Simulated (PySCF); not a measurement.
One of the candidates below gave these computed data.

All candidates are C4H11NSi.

- UV, first state: lowest singlet excitation: 5.76 eV (215 nm, f = 0.008) [TDDFT wB97X-D/def2-SVPD]
- UV, strongest line: among the 10 lowest singlet transitions: S10 at 8.45 eV (147 nm, f = 0.042) [TDDFT wB97X-D/def2-SVPD]
- XPS: Si2p3/2 106.6, C1s 290.6 (×2), C1s 291.3 (×2), N1s 404.0, Si1s 1846.5 eV [ΔSCF SCAN, pcX-2 on the ionised atom, pcseg-1 elsewhere, spin-free X2C, 2p3/2 from a spin–orbit splitting computed afterwards within the 2p shell]
- Triplet: lowest triplet excitation (Tamm–Dancoff): 5.64 eV [TDA wB97X-D/def2-SVPD]
- Dipole: 1.39 D [wB97X-D/def2-SVPD]
- 13C NMR: chemical shifts (computed TMS as zero) by class: 52.8 (2 C), 31.6 (2 C) ppm [GIAO B3LYP/pcSseg-1]
- Rotational structure: rotational constants A, B, C: 6.326, 1.892, 1.564 GHz [PBE0-D3(BJ)/def2-SVP]
- 1H NMR: chemical shifts (computed TMS as zero) by class: 4.58 (3 H), 2.97 (4 H), 1.66 (4 H) ppm [GIAO B3LYP/pcSseg-1]

Gas-phase values; electronic properties from PySCF, density fitting. Levels stand in brackets. Geometry: PBE0-D3(BJ)/def2-SVP, one conformer, isolated molecule. NMR values are class means; diastereotopic atoms form classes of their own.

Problem. Which candidate is it?
A. `[SiH3]NCC1CC1`
B. `[H][Si]([H])([H])N1CCCC1`
C. `CN[Si@@H]1C[C@H]1C`
D. `N[SiH2]C1CCC1`

Solution. B. It is `[H][Si]([H])([H])N1CCCC1`. 4 carbons fall into 2 classes; from least to most shielded: carbon bonded to C, N and 2 H (52.8 ppm, 2 C, up to 3.8 ppm apart in this geometry), carbon bonded to 2 C and 2 H (31.6 ppm, 2 C). Hydrogen classes from least to most shielded: 3 H on a silicon bonded to N and 3 H (4.58 ppm), 4 H on 2 like atoms (carbon bonded to C, N and 2 H) (2.97 ppm), 4 H on 2 like atoms (carbon bonded to 2 C and 2 H) (1.66 ppm). The core levels belong to: Si2p3/2 106.6 eV, silicon bonded to N and 3 H; C1s 290.6 eV, carbon bonded to 2 C and 2 H; C1s 291.3 eV, carbon bonded to C, N and 2 H; N1s 404.0 eV, nitrogen bonded to 2 C and Si; Si1s 1846.5 eV, silicon bonded to N and 3 H. One atom of each topological class was ionised and stands for its class. The optimised geometry has point group C1 and is an asymmetric top.

The others, at the same levels:
- `N[SiH2]C1CCC1` fails: its computed core binding energies are Si2p3/2 106.4, C1s 289.8, C1s 290.3, C1s 290.3 (×2), N1s 404.5, Si1s 1846.3 eV, lowest singlet excitation is 6.53 eV (190 nm, f = 0.020) (against 5.76 eV) and lowest triplet excitation (Tamm–Dancoff) is 6.27 eV (against 5.64 eV).
- `CN[Si@@H]1C[C@H]1C` fails: its computed lowest singlet excitation is 6.22 eV (199 nm, f = 0.009) (against 5.76 eV), lowest triplet excitation (Tamm–Dancoff) is 5.29 eV (against 5.64 eV) and strongest line among the 10 lowest singlet transitions is S4 at 6.57 eV (189 nm, f = 0.155) (against S10 at 8.45 eV).
- `[SiH3]NCC1CC1` fails: its computed core binding energies are Si2p3/2 106.8, C1s 290.5, C1s 290.6 (×2), C1s 291.5, N1s 404.2, Si1s 1846.6 eV, rotational constant A is 8.389 GHz (against 6.326 GHz) and smallest rotational constant is 1.146 GHz (against 1.564 GHz).

Each candidate is one conformer, not necessarily the lowest. Dipoles, sizes and rotational constants follow the conformer. The torsions of the flexible species, by atom-mapped SMILES:
- `[NH2:1][SiH2:2][CH:3]1[CH2:4][CH2:5][CH2:6]1`: N1–Si2–C3–C4 -163°, H–N1–Si2–C3 161°, H–N1–Si2–C3 -60°
- `[CH3:1][NH:2][Si@@H:3]1[CH2:4][C@H:5]1[CH3:6]`: C1–N2–Si3–C4 -69°
- `[SiH3:1][NH:2][CH2:3][CH:4]1[CH2:5][CH2:6]1`: Si1–N2–C3–C4 144°, N2–C3–C4–C5 -150°

Timing: 9 timed runs behind this (inputs of 17 atoms) needed 37 s to 3.6 min of wall time each (median 91 s), on one thread of AMD EPYC (where recorded). Among them: B3LYP/pcSseg-1 NMR shielding, 37 s; PBE0-D3(BJ)/def2-SVP geometry optimisation (2 runs), 41 s to 3.6 min each; TDDFT wB97X-D/def2-SVPD (3 runs), 93 s to 2.6 min each. The times give a sense of scale, and aren't a controlled comparison. Some hosts were shared with other jobs.
